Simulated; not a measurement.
All-electron atom: V I in [Ar] 3d2.75 4s2 4d0.25 (fractional occupations, a model configuration).

Calculated with a radial shooting solver on a logarithmic mesh with Libxc functionals: Dirac Kohn-Sham, PBE, spin-unpolarised, spherical densities, point nucleus; open shells fill j = l - 1/2 first.

Energy parts (eV):
part                      energy
total                 -25822.626
kinetic                26100.461
electron-nucleus      -61446.511
Hartree                10749.305
exchange-correlation   -1225.881

Orbitals (lengths in bohr, moments of r in powers of bohr; <r^-3> diverges for s and p1/2):
orbital,occ.,eigenvalue (eV),<r>,<r^-3>,<1/r>,small-component weight
1s1/2,2,-5366.304,0.06644,-,22.84,6.80e-03
2s1/2,2,-605.2535,0.3081,-,4.813,1.20e-03
2p1/2,2,-510.5004,0.2722,-,4.748,1.18e-03
2p3/2,4,-503.4022,0.2750,304.7,4.682,1.17e-03
3s1/2,2,-72.8229,0.9467,-,1.490,2.53e-04
3p1/2,2,-47.1459,1.008,-,1.365,2.19e-04
3p3/2,4,-46.3092,1.016,36.15,1.351,2.16e-04
3d3/2,2.75,-7.5272,1.386,2.683,0.9838,1.25e-04
4s1/2,2,-6.1045,3.209,-,0.4051,2.71e-05
4d3/2,0.25,-0.2773,21.47,0.002016,0.05348,4.28e-07

The highest occupied level is 4d3/2 at -0.277 eV. Summed over all electrons, <r^2> = 168.2 bohr^2, which gives a Langevin (diamagnetic) susceptibility term of -133 x 10^-6 cm^3/mol. The density falls to 0.001 e/bohr^3 at r = 4.62 bohr.

Empty levels of this run are not shown, since the potential may be unsettled where no density lies.

The calculation behind this took 0.27 s of wall time on one thread (processor not recorded).
